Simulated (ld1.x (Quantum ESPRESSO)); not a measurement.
# americium (Am): TM pseudisation with PBE, fully relativistic reference atom.

- Element: Am
- Generator: ld1.x (Quantum ESPRESSO) 7.5
- Type: norm-conserving Troullier–Martins (Kleinman–Bylander form)
- Functional: PBE
- Relativity: fully relativistic
- Frozen core: [Xe] 4f14 5d10 5f7
- Valence charge: 10
- Reference configuration: 6s2 6p6 6d0 7s2 7p0
- Partial waves: 6p (bound): rc 1.95 bohr; 6d (bound, empty): rc 4.05 bohr; 6s (bound): rc 1.35 bohr
- Local potential: the s channel
- Core correction: a·sin(br)/r model core inside 0.90 bohr

Open shells are filled in proportion to 2j + 1 (rel_dist='average').

Occupied shells without a wave of their own: 7s. They enter only through the test configuration that unscreens the potential, and ld1.x also counts them in the model core charge.

Problem. What does a ghost test show?

Solution. No extra level below or beside the all-electron valence levels (p1/2, p3/2, d3/2, d5/2, s, f tested).

Problem. Tests: 6s2 6p6 6d0 7s1 7p0; 6s2 6p6 6d0 7s0 7p0; 6s2 6p6 6d0 7s1.5 7p0; 6s2 6p6 6d0 7s0 7p1; 6s2 6p6 6d0 7s0 7p2; 6s2 6p6 6d1 7s0 7p0; 6s2 6p6 6d1 7s1 7p0. Which has the largest error in its energy relative to the reference configuration, and how large is it?

Solution. 6s2 6p6 6d0 7s0 7p0, with -881 meV (all-electron minus pseudo) on +18.30 eV.

ld1.x takes every shell without a wave as core, so the model core holds the 7s electrons as well and exchange and correlation see them twice. This cancels in the reference configuration, but the file is broken for other ones, and its errors say nothing about a proper core correction.

Timing: the calculation behind this took 3.1 s of wall time on one thread (processor not recorded).
